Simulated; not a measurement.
A set of 12 reactions (ligand exchange), with CCSD(T)/CBS values in kJ/mol:

| reaction | ΔE |
| --- | --- |
| `[CH3][In]([Cl])[Br]` + CH₃OH → `C[O][In]([CH3])[Cl]` + HBr | 105.1 |
| `CB[BH][AlH][NH2]` + `C=N` → `C=[N][AlH][NH2]` + `BBC` | -19.9 |
| `CS[SiH2][SiH2]N` + `N[SiH](O)O` → `N[SiH2]O[SiH](N)O` + `CS[SiH3]` | -130.5 |
| `[SiH3][C](=S)[GeH3]` + `BS` → `B[S][GeH3]` + `[SiH3]C=S` | -49.1 |
| `[SiH3][GeH2][GaH2]` + `[OH][SbH2]` → `[GaH2][O][SbH2]` + `[SiH3][GeH3]` | -35.7 |
| `[SiH3][GeH2][GaH2]` + `N[SiH](O)S` → `N[SiH](O)S[SiH3]` + `[GaH2][GeH3]` | -36.6 |
| `O[SiH2][SiH2][ZnH]` + `OCF` → `FC[O][ZnH]` + `O[SiH2][SiH3]` | -37.5 |
| `FC(F)(F)[SiH3]` + `BN[SiH2]Cl` → `BN([SiH3])[SiH2]Cl` + `FC(F)F` | -75.1 |
| `[SiH3][C](=S)[GeH3]` + `[NH2][Zn][OH]` → `[NH2][Zn][O][SiH3]` + `S=[CH][GeH3]` | -109.3 |
| `O[Si]O[SiH3]` + `[OH][In]([OH])[SH]` → `[OH][In]([SH])[O][SiH3]` + `O[Si]O` | -9.6 |
| `C[SiH2][Ga]([F])[Cl]` + `OB(O)[TeH]` → `C[SiH2][Te]B(O)O` + `[F][GaH][Cl]` | -41.4 |
| `O[Si]O[SiH3]` + `OBS` → `[SiH3]OBS` + `O[Si]O` | 12.7 |

Isolated molecules relaxed with PBE0-D4/def2-TZVP; ΔE leaves out vibrations. CBS: MP2 limit from def2 TZ/QZ plus the TZ coupled-cluster correction, frozen cores. This one scheme is used for every species. Functionals use def2-TZVPP. B3LYP here is the variant with VWN-RPA as its local correlation; programs differ in this. def2 core potentials past Kr. For Br, Ga, Ge, In, Sb, Te outer-core shells are correlated without core-valence functions, which leaves a few kJ/mol of doubt a bond. Scalar relativity is left out up to krypton. Each species was taken in one conformer, which may not be the lowest. Close contacts that the SMILES don't draw, and that count in the energies: H···B 1.32 Å in `CB[BH][AlH][NH2]`.

(1) Give the mean, mean absolute and largest difference (level minus CCSD(T)/CBS, kJ/mol) for: PBE-D4, PBE0-D4, B3LYP-D4, ωB97M-V, r2SCAN, B3LYP, HF/def2-TZVPP, MP2/def2-TZVPP, CCSD/def2-TZVPP, HF/def2-QZVPP, MP2/def2-QZVPP, SCS-MP2/def2-QZVPP, HF/CBS(def2), CCSD/CBS(def2). (Best estimate.)

The largest T1 diagnostic in the set is 0.017, for `[NH2][Zn][OH]` (customary mark 0.02).

CCSD(T)/CBS is a level of theory with its own doubt, and the functionals carry their triple-zeta basis error, so these figures describe this set and don't rank the functionals.

## Answers

(1) The program gave:
```json
{"level": "PBE-D4", "mean": "10.9", "mean absolute": "11.5", "largest": "24.6"}
{"level": "PBE0-D4", "mean": "7.1", "mean absolute": "7.9", "largest": "17.5"}
{"level": "B3LYP-D4", "mean": "-0.2", "mean absolute": "4.5", "largest": "-25.0"}
{"level": "ωB97M-V", "mean": "-0.2", "mean absolute": "3.4", "largest": "-6.1"}
{"level": "r2SCAN", "mean": "2.3", "mean absolute": "3.1", "largest": "10.1"}
{"level": "B3LYP", "mean": "0.5", "mean absolute": "7.9", "largest": "-30.2"}
{"level": "HF/def2-TZVPP", "mean": "-15.1", "mean absolute": "20.9", "largest": "-99.5"}
{"level": "MP2/def2-TZVPP", "mean": "-3.1", "mean absolute": "4.4", "largest": "-10.2"}
{"level": "CCSD/def2-TZVPP", "mean": "-2.9", "mean absolute": "4.7", "largest": "-17.8"}
{"level": "HF/def2-QZVPP", "mean": "-16.3", "mean absolute": "21.8", "largest": "-100.0"}
{"level": "MP2/def2-QZVPP", "mean": "-2.9", "mean absolute": "4.2", "largest": "-11.9"}
{"level": "SCS-MP2/def2-QZVPP", "mean": "-5.7", "mean absolute": "6.3", "largest": "-16.1"}
{"level": "HF/CBS(def2)", "mean": "-16.4", "mean absolute": "21.9", "largest": "-100.0"}
{"level": "CCSD/CBS(def2)", "mean": "-1.8", "mean absolute": "2.9", "largest": "-16.0"}
```

Wall-clock times of runs on species here (2 to 14 atoms): PBE-D4/def2-TZVPP single point (44 runs), 0.55 to 7.5 s each on 2 to 4 threads, plus one NVIDIA H100 GPU for 3 of the runs; B3LYP-D4/def2-TZVPP single point (44 runs), 0.55 to 18 s each on 2 to 4 threads, plus one NVIDIA H100 GPU for 3 of the runs; wB97M-V/def2-TZVPP single point (44 runs), 1.5 to 20 s each on 2 to 4 threads, plus one NVIDIA H100 GPU for 3 of the runs; MP2/def2-QZVPP single point (32 runs), 3.5 to 29 s each on 2 to 4 threads, plus one NVIDIA H100 GPU for 5 of the runs; CCSD(T)/def2-QZVPP single point (8 runs), 6.5 s to 2.1 min each on 2 to 4 threads, plus one NVIDIA H100 GPU for 2 of the runs; PBE0-D4/def2-TZVP vibrational analysis (38 runs), 3.5 s to 3.6 min each on 2 to 4 threads, plus one NVIDIA H100 GPU for 2 of the runs. They ran on various AMD EPYC, Arm Neoverse and Intel Xeon processors (where recorded). Some hosts and some GPUs were shared, so the times are rough. The program was a development build.
